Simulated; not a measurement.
Consider the substitution at a C–Te bond: `C=C([SiH3])[TeH]` + H₂S → `C=C([SiH3])S` + H₂Te.

Program: an electronic-structure code. Geometries: PBE0-D4/def2-TZVP. ΔE: electronic, gas phase. CCSD(T)/CBS is the MP2 limit (def2-TZVPP, def2-QZVPP) plus CCSD(T) − MP2 in def2-TZVPP, frozen cores. This one scheme is used for every species. def2 core potentials past Kr. For Te outer-core shells are correlated without core-valence functions, which leaves a few kJ/mol of doubt a bond. Each species was taken in one conformer, which may not be the lowest.

`C=C([SiH3])[TeH]`:

Cartesian coordinates in Å:
```
C -1.304 1.102 0.059
C -0.533 0.036 -0.147
Si 1.293 0.031 0.219
Te -1.344 -1.694 -1.038
H -2.369 1.123 -0.154
H -0.881 2.020 0.460
H 2.069 -0.127 -1.037
H 1.620 -1.109 1.116
H 1.656 1.312 0.883
H -0.207 -2.695 -0.362
```

H₂S:

Z-matrix (Å, degrees):
```
S
H 1 1.341
H 1 1.341 2 92.3
```

`C=C([SiH3])S`:

```xyz
10

C    -0.565   -1.093   -0.727
C    -0.184    0.124   -0.335
Si    0.787    0.341    1.254
S    -0.519    1.607   -1.205
H    -0.320   -1.966   -0.133
H    -1.129   -1.265   -1.640
H     0.048    1.224    2.193
H     2.107    0.961    0.971
H     0.973   -1.002    1.857
H    -1.196    1.069   -2.236
```

H₂Te:

Z-matrix (Å, degrees):
```
Te
H 1 1.656
H 1 1.656 2 90.4
```

| species | HF/def2-QZVPP energy (Eh) |
| --- | --- |
| `C=C([SiH3])[TeH]` | -635.17867 |
| H₂S | -398.71944 |
| `C=C([SiH3])S` | -765.73967 |
| H₂Te | -268.15561 |

(1) Work out ΔE.

Largest T1 diagnostic among the species: 0.012.

Answers

(1) ΔE = (-765.73967) + (-268.15561) − (-635.17867) − (-398.71944) = 0.00283 Eh = +1.8 kcal/mol. CCSD(T)/CBS gives +4.4 kcal/mol.

In def2-TZVPP, CCSD(T) changes the Hartree–Fock value by +2.2 kcal/mol (the triples alone add +0.3 kcal/mol) and MP2 changes it by +3.2 kcal/mol. Leaving LDA and LC-ωPBE aside and taking each functional with its dispersion term where it has one, the values, not all of them listed here, spread over 1.3 kcal/mol, from B97M-V to BHLYP-D4. LDA lies −1.1 kcal/mol from PBE without D4.

Wall times of runs on species here (3 to 10 atoms): PBE0-D4/def2-TZVPP single point (4 runs), 0.25 to 4.2 s each; BHLYP-D4/def2-TZVPP single point (4 runs), 0.3 to 75 s each; B97M-V/def2-TZVPP single point (4 runs), 0.55 to 14 s each; PBE0-D4/def2-TZVP relaxation (4 runs), 0.6 to 29 s each; MP2/def2-QZVPP single point (2 runs), 16 to 37 s each; PBE0-D4/def2-TZVP vibrational analysis (4 runs), 1.5 s to 2.9 min each. They ran on 2 to 4 threads of Arm Neoverse V2 (where recorded). Some hosts were shared, and the program was a development build.
